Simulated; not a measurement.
Born–Oppenheimer molecular dynamics of ClH₅OSi₂ (9 atoms, charge 0, multiplicity 1). It starts at the highest image of a converged band, a first-order saddle point between two minima.

Theory: RKS r2SCAN/cc-pVDZ.

* ensemble: NVE (velocity Verlet)
* time step: 0.5 fs
* steps asked: 200
* starting velocities drawn for: 100 K
* seed: 3253

Frames 2.5 fs apart, positions in Å.

Velocities at 10 fs (Å/ps):

```
Si 0.28 -0.07 -0.75
Cl -0.59 -0.80 -0.38
H -9.45 5.54 12.20
H -0.37 -3.53 -1.30
O 0.95 0.47 0.31
Si 0.52 0.36 0.56
H 2.97 -2.94 -1.69
H -6.76 9.31 6.46
H -2.81 4.20 -2.00
```

```xyz
9
Properties=species:S:1:pos:R:3 time_fs=10 energy_less_start_eV=0.059 T=35
Si 0.241 -0.196 -0.553
Cl 1.259 0.755 1.837
H 1.617 0.461 0.472
H -1.074 0.575 -0.454
O -0.273 -1.755 -0.170
Si -1.649 -2.493 0.455
H -1.309 -2.997 1.817
H -2.859 -1.508 0.501
H -2.000 -3.655 -0.410
9
Properties=species:S:1:pos:R:3 time_fs=12.5 energy_less_start_eV=0.056 T=39
Si 0.242 -0.196 -0.555
Cl 1.258 0.753 1.837
H 1.590 0.472 0.501
H -1.075 0.570 -0.455
O -0.269 -1.753 -0.169
Si -1.649 -2.492 0.457
H -1.303 -3.002 1.815
H -2.851 -1.502 0.517
H -2.006 -3.645 -0.418
9
Properties=species:S:1:pos:R:3 time_fs=15 energy_less_start_eV=0.030 T=67
Si 0.243 -0.197 -0.557
Cl 1.256 0.752 1.837
H 1.565 0.476 0.516
H -1.078 0.573 -0.452
O -0.265 -1.750 -0.170
Si -1.651 -2.490 0.459
H -1.300 -3.006 1.817
H -2.798 -1.526 0.531
H -2.012 -3.635 -0.431
9
Properties=species:S:1:pos:R:3 time_fs=17.5 energy_less_start_eV=0.050 T=45
Si 0.243 -0.199 -0.561
Cl 1.254 0.750 1.838
H 1.552 0.472 0.504
H -1.081 0.581 -0.446
O -0.260 -1.747 -0.170
Si -1.653 -2.489 0.462
H -1.300 -3.007 1.820
H -2.741 -1.547 0.545
H -2.017 -3.624 -0.445
9
Properties=species:S:1:pos:R:3 time_fs=20 energy_less_start_eV=0.036 T=61
Si 0.242 -0.200 -0.565
Cl 1.253 0.750 1.840
H 1.551 0.460 0.469
H -1.077 0.592 -0.437
O -0.255 -1.743 -0.171
Si -1.653 -2.490 0.464
H -1.303 -3.009 1.821
H -2.726 -1.529 0.562
H -2.020 -3.610 -0.458
9
Properties=species:S:1:pos:R:3 time_fs=22.5 energy_less_start_eV=0.010 T=89
Si 0.241 -0.201 -0.570
Cl 1.251 0.749 1.843
H 1.554 0.444 0.428
H -1.064 0.602 -0.428
O -0.249 -1.741 -0.171
Si -1.653 -2.491 0.466
H -1.307 -3.013 1.819
H -2.753 -1.472 0.579
H -2.022 -3.594 -0.467
9
Properties=species:S:1:pos:R:3 time_fs=25 energy_less_start_eV=0.049 T=47
Si 0.239 -0.201 -0.574
Cl 1.249 0.748 1.845
H 1.553 0.423 0.394
H -1.043 0.613 -0.422
O -0.245 -1.740 -0.172
Si -1.651 -2.493 0.469
H -1.311 -3.021 1.818
H -2.777 -1.421 0.593
H -2.025 -3.579 -0.476
9
Properties=species:S:1:pos:R:3 time_fs=27.5 energy_less_start_eV=0.055 T=39
Si 0.238 -0.201 -0.578
Cl 1.248 0.747 1.847
H 1.546 0.401 0.372
H -1.022 0.626 -0.420
O -0.242 -1.740 -0.172
Si -1.650 -2.492 0.471
H -1.314 -3.033 1.818
H -2.764 -1.409 0.601
H -2.033 -3.567 -0.485
9
Properties=species:S:1:pos:R:3 time_fs=30 energy_less_start_eV=0.027 T=70
Si 0.237 -0.201 -0.582
Cl 1.246 0.747 1.849
H 1.532 0.377 0.362
H -1.008 0.645 -0.423
O -0.239 -1.742 -0.171
Si -1.650 -2.489 0.473
H -1.316 -3.048 1.817
H -2.716 -1.437 0.601
H -2.043 -3.558 -0.493
9
Properties=species:S:1:pos:R:3 time_fs=32.5 energy_less_start_eV=0.055 T=40
Si 0.236 -0.200 -0.584
Cl 1.245 0.746 1.849
H 1.517 0.354 0.365
H -1.003 0.668 -0.430
O -0.238 -1.745 -0.171
Si -1.649 -2.485 0.475
H -1.317 -3.065 1.812
H -2.668 -1.472 0.600
H -2.055 -3.549 -0.497
9
Properties=species:S:1:pos:R:3 time_fs=35 energy_less_start_eV=0.057 T=37
Si 0.236 -0.199 -0.585
Cl 1.243 0.744 1.849
H 1.507 0.335 0.379
H -1.004 0.689 -0.443
O -0.238 -1.748 -0.170
Si -1.646 -2.482 0.476
H -1.317 -3.083 1.803
H -2.663 -1.470 0.604
H -2.067 -3.539 -0.495
9
Properties=species:S:1:pos:R:3 time_fs=37.5 energy_less_start_eV=0.027 T=70
Si 0.235 -0.198 -0.586
Cl 1.242 0.743 1.848
H 1.506 0.322 0.402
H -1.005 0.701 -0.460
O -0.238 -1.751 -0.169
Si -1.642 -2.481 0.477
H -1.313 -3.099 1.792
H -2.701 -1.428 0.615
H -2.078 -3.528 -0.490
```

Of the whole run (100 fs, mean temperature of the second half 53 K): The conserved energy stayed within 0.059 meV per atom of its start (net change 0.038 meV per atom), so the integration is sound. A run of 0.1 ps of so small a system gives no equilibrium averages. The orbitals stay closed-shell, which can raise the energy where a bond breaks towards radicals; this wasn't checked here.

Time of the run: 12 min on 2 threads of Arm Neoverse V1 (shared host), peak memory 0.18 GiB.
